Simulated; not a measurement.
All-electron atom: the astatine ion At+ in [Hg] 6p4. Calculated with a radial shooting solver on a logarithmic mesh with Libxc functionals: scalar-relativistic Kohn-Sham, exchange-only LDA, spin-polarised, spherical densities, point nucleus; open shells are filled with parallel spins first (spin-orbit coupling, left out, can overturn this in heavy ions).

X-ray form factor f0, the Fourier transform of the density (f0(0) = 84):

sin(theta)/lambda (1/angstrom)  f0 (electrons)
0.05                                    82.852
0.1                                     79.825
0.15                                    75.814
0.2                                     71.586
0.25                                    67.527
0.3                                     63.742
0.4                                     56.936
0.5                                     51.022
0.6                                     45.945
0.8                                     37.923
1                                       31.808
1.25                                    25.766
1.5                                     21.200
2                                       15.843

Time and hardware: the run behind this took 0.34 s of wall time on one thread (processor not recorded).
